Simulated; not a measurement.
A nudged elastic band was laid between two geometries of CH4BClO + H2 (10 atoms, charge 0, multiplicity 1).

These are results of an electronic-structure code, RKS B3LYP-D4/6-31G*, not measurements.

- movable images: 9
- climbing image: yes
- spring: 5.0 eV/Å²
- optimiser: quadratic models (default)
- start path: through a guess of the saddle point
- force threshold: 0.05 eV/Å
- iteration limit: 35
- end points: relaxed

Image 0:

```xyz
10
Properties=species:S:1:pos:R:3
B -0.112 -0.604 -0.002
O 0.104 -0.317 1.305
H -0.670 0.104 1.709
Cl 1.252 -1.396 -0.840
C -1.431 -0.289 -0.796
H -1.838 -1.202 -1.247
H -2.218 0.167 -0.182
H -1.216 0.393 -1.629
H 0.370 3.043 1.329
H 0.533 2.318 1.311
```

Image 10:

```xyz
10
Properties=species:S:1:pos:R:3
B -0.073 0.605 -0.098
O -0.313 0.350 1.581
H 0.531 0.587 2.012
Cl 1.443 -0.456 -0.412
C -1.403 0.087 -0.783
H -1.606 -0.978 -0.599
H -2.280 0.664 -0.463
H -1.320 0.203 -1.871
H 0.197 1.771 -0.111
H -0.403 -0.615 1.704
```

Problem. What changes between the two ends?

Solution. Bonds broken: H9–H10. Bonds formed: B1–H9, O2–H10. CH4BClO + H2 becomes CH6BClO.

Problem. Give the energies along the band, and the barrier.

Solution. The run converged. The highest image is number 4 of 0 to 10, 50.1 kcal/mol above the first end and 29.2 kcal/mol above the last; the last end lies 20.9 kcal/mol above the first. The profile has 2 maxima (images 4, 8) with wells between them (image 7): this band takes more than one step, which may be the mechanism or a detour left from its start path. Neighbouring images differ by up to 1.7 eV, so the band resolves the path poorly. A vibrational analysis at the climbing image gives one clearly imaginary mode, 1455i cm⁻¹: a first-order saddle point. The orbitals stay closed-shell, which can raise the energy where a bond breaks towards radicals; this wasn't checked here.

```json
{"image": "0", "path coordinate (Å)": "0.00", "energy (kcal/mol)": "0.0", "H9–H10 (Å)": "0.74", "B1–H9 (Å)": "3.91", "O2–H10 (Å)": "2.67"}
{"image": "1", "path coordinate (Å)": "0.86", "energy (kcal/mol)": "0.1", "H9–H10 (Å)": "0.74", "B1–H9 (Å)": "3.51", "O2–H10 (Å)": "2.72"}
{"image": "2", "path coordinate (Å)": "1.72", "energy (kcal/mol)": "1.1", "H9–H10 (Å)": "0.74", "B1–H9 (Å)": "2.93", "O2–H10 (Å)": "2.64"}
{"image": "3", "path coordinate (Å)": "2.59", "energy (kcal/mol)": "10.6", "H9–H10 (Å)": "0.74", "B1–H9 (Å)": "2.15", "O2–H10 (Å)": "2.05"}
{"image": "4", "path coordinate (Å)": "3.45", "energy (kcal/mol)": "50.1", "H9–H10 (Å)": "1.03", "B1–H9 (Å)": "1.36", "O2–H10 (Å)": "1.27"}
{"image": "5", "path coordinate (Å)": "4.45", "energy (kcal/mol)": "24.6", "H9–H10 (Å)": "2.19", "B1–H9 (Å)": "1.20", "O2–H10 (Å)": "0.97"}
{"image": "6", "path coordinate (Å)": "5.46", "energy (kcal/mol)": "23.2", "H9–H10 (Å)": "2.45", "B1–H9 (Å)": "1.20", "O2–H10 (Å)": "0.97"}
{"image": "7", "path coordinate (Å)": "6.46", "energy (kcal/mol)": "22.1", "H9–H10 (Å)": "2.88", "B1–H9 (Å)": "1.19", "O2–H10 (Å)": "0.98"}
{"image": "8", "path coordinate (Å)": "7.46", "energy (kcal/mol)": "23.1", "H9–H10 (Å)": "3.07", "B1–H9 (Å)": "1.20", "O2–H10 (Å)": "0.98"}
{"image": "9", "path coordinate (Å)": "8.47", "energy (kcal/mol)": "21.8", "H9–H10 (Å)": "2.91", "B1–H9 (Å)": "1.20", "O2–H10 (Å)": "0.98"}
{"image": "10", "path coordinate (Å)": "9.47", "energy (kcal/mol)": "20.9", "H9–H10 (Å)": "3.06", "B1–H9 (Å)": "1.20", "O2–H10 (Å)": "0.98"}
```

Problem. What is the geometry of the highest image?

Solution. 
```xyz
10
Properties=species:S:1:pos:R:3:forces:R:3
B 0.048 0.227 0.052 0.00 0.00 0.00
O 0.024 0.016 1.615 0.00 0.00 0.00
H -0.897 -0.117 1.899 0.00 0.00 0.00
Cl 1.533 -0.517 -0.670 0.00 0.00 0.00
C -1.343 0.019 -0.668 0.00 0.00 0.00
H -1.607 -1.048 -0.666 0.00 0.00 0.00
H -2.163 0.570 -0.187 0.00 0.00 0.00
H -1.304 0.337 -1.715 0.00 0.00 0.00
H 0.299 1.557 0.178 0.00 0.00 0.00
H 0.181 1.174 1.123 0.00 0.00 0.00
```

Time of the run: 16 min on 1 thread of Arm Neoverse V2, with other jobs on the host, peak memory 0.16 GiB.
